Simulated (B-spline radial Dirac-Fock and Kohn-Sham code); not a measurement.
# Compton profile of Ra³²⁺

System: Ra³²⁺, configuration [Kr] 4d10 4f10.

Input file task.json (cfg lists n, l and occupation; rrms is the nuclear radius in fm):

```json
{"items": [{
  "Z": 88,
  "q": 32,
  "cfg": [[1, 0, 2], [2, 0, 2], [2, 1, 6], [3, 0, 2], [3, 1, 6], [3, 2, 10], [4, 0, 2], [4, 1, 6], [4, 2, 10], [4, 3, 10]],
  "A": 226,
  "rrms": 5.7211,
  "do": ["scatter"],
  "s": [0.0, 0.05, 0.1, 0.15, 0.2, 0.25, 0.3, 0.35, 0.4, 0.45, 0.5, 0.6, 0.7, 0.8, 0.9, 1.0, 1.1, 1.2, 1.4, 1.6, 1.8, 2.0, 2.5, 3.0, 3.5, 4.0, 5.0, 6.0],
  "pz": [0, 0.1, 0.2, 0.3, 0.4, 0.5, 0.6, 0.8, 1.0, 1.2, 1.4, 1.6, 1.8, 2.0, 2.5, 3.0, 4.0, 5.0, 7.0, 10.0, 15.0, 20.0, 30.0, 40.0, 60.0, 100.0],
  "hv_scatter": [2000, 5000, 10000, 20000, 50000, 100000, 500000, 1000000]
}]}
```

Launch: `python xray_run.py task.json out`

Model: the impulse approximation on relativistic Hartree-Fock (Dirac-Fock) wave functions, averaged over the configuration. Program: an atomic code on a B-spline grid. pz is in atomic units of momentum; subshell profiles are per electron, for a selection of subshells; open shells are spread over both j values by their weights.

| pz | J total | J 1s1/2 | J 3p1/2 | J 4s1/2 | J 4f7/2 |
| --- | --- | --- | --- | --- | --- |
| 0 | 2.574 | 0.00796 | 0.0362 | 0.120 | 0.0472 |
| 0.5 | 2.569 | 0.00796 | 0.0362 | 0.117 | 0.0472 |
| 0.6 | 2.566 | 0.00796 | 0.0362 | 0.116 | 0.0472 |
| 0.8 | 2.560 | 0.00796 | 0.0362 | 0.114 | 0.0472 |
| 1 | 2.553 | 0.00795 | 0.0362 | 0.111 | 0.0472 |
| 1.2 | 2.543 | 0.00795 | 0.0362 | 0.107 | 0.0472 |
| 1.4 | 2.532 | 0.00795 | 0.0362 | 0.103 | 0.0472 |
| 1.6 | 2.518 | 0.00795 | 0.0362 | 0.0980 | 0.0472 |
| 1.8 | 2.503 | 0.00795 | 0.0362 | 0.0930 | 0.0472 |
| 2 | 2.486 | 0.00795 | 0.0362 | 0.0877 | 0.0472 |
| 2.5 | 2.434 | 0.00794 | 0.0361 | 0.0738 | 0.0471 |
| 3 | 2.369 | 0.00794 | 0.0360 | 0.0601 | 0.0471 |
| 4 | 2.200 | 0.00792 | 0.0356 | 0.0367 | 0.0466 |
| 5 | 1.987 | 0.00790 | 0.0347 | 0.0220 | 0.0453 |
| 7 | 1.509 | 0.00784 | 0.0317 | 0.0133 | 0.0385 |
| 10 | 0.9411 | 0.00772 | 0.0239 | 0.0117 | 0.0228 |
| 15 | 0.4853 | 0.00743 | 0.0103 | 0.00296 | 0.00636 |
| 20 | 0.2807 | 0.00706 | 0.00337 | 0.00132 | 0.00157 |
| 30 | 0.1126 | 0.00613 | 0.00134 | 0.000757 | 0.000111 |
| 40 | 0.05369 | 0.00511 | 0.00117 | 0.000165 | 1.12e-05 |
| 60 | 0.01752 | 0.00327 | 0.000434 | 4.06e-05 | < 1e-6 |
| 100 | 0.004015 | 0.00120 | 5.11e-05 | 2.15e-05 | < 1e-6 |

J(0) = 2.574. The 4d5/2 subshell gives the largest part, 14 %.

Mean momentum ⟨p⟩ by subshell (a.u.): 1s1/2 102, 2s1/2 36.5, 2p1/2 47.5, 2p3/2 39.2, 3s1/2 18.3, 3p1/2 21.7, 3p3/2 19.3, 3d3/2 23.2, 3d5/2 22.4, 4s1/2 9.98, 4p1/2 11.2, 4p3/2 10.3, 4d3/2 11.6, 4d5/2 11.3, 4f5/2 12.5, 4f7/2 12.3.

Values without a named source are computed, but for edge energies of neutral atoms, which are taken from tables.
